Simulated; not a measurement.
Species: Pd II. Configuration: [Kr] 4d9.

All-electron calculation, Dirac Kohn-Sham, PBE, spin-unpolarised, spherical densities, finite nucleus; open shells fill j = l - 1/2 first; Fermi nuclear charge, rms radius 4.5318 fm. Program: a radial shooting solver on a logarithmic mesh with Libxc functionals.

Energy parts (hartree):
part                        energy
total                  -5046.51547
kinetic                 5270.91892
electron-nucleus      -12214.59074
Hartree                 2041.05652
exchange-correlation    -143.90017

Orbitals (lengths in bohr, moments of r in powers of bohr; <r^-3> diverges for s and p1/2; r(max) is where P^2 peaks):
orbital	occ.	eigenvalue (hartree)	r(max)	<r^-3>	<1/r>
1s1/2	2	-887.9696	0.02065	-	48.24
2s1/2	2	-129.9681	0.1169	-	11.09
2p1/2	2	-120.5839	0.09051	-	11.07
2p3/2	4	-114.7261	0.09468	3252	10.43
3s1/2	2	-23.77375	0.3420	-	3.863
3p1/2	2	-20.06971	0.3285	-	3.767
3p3/2	4	-19.04874	0.3383	575.9	3.612
3d3/2	4	-12.49089	0.2807	87.71	3.444
3d5/2	6	-12.28733	0.2836	82.78	3.404
4s1/2	2	-3.54980	0.8515	-	1.463
4p1/2	2	-2.40619	0.8932	-	1.339
4p3/2	4	-2.24258	0.9181	92.19	1.290
4d3/2	4	-0.54701	1.082	7.845	0.9382
4d5/2	5	-0.52940	1.094	7.286	0.9239
5s1/2	0	-0.40558	2.442	-	0.4402
5p1/2	0	-0.23579	3.082	-	0.3391
5p3/2	0	-0.22683	3.187	5.058	0.3284

The highest occupied level is 4d5/2 at -14.406 eV. The electron density at the nucleus is 1.328e+05 e/bohr^3. The density falls to 0.001 e/bohr^3 at r = 3.67 bohr.

Run on one thread of a shared host, so times are rough (Arm Neoverse N1): 0.17 s of CPU time, 0.17 s wall, 14 iterations on 2314 mesh points.
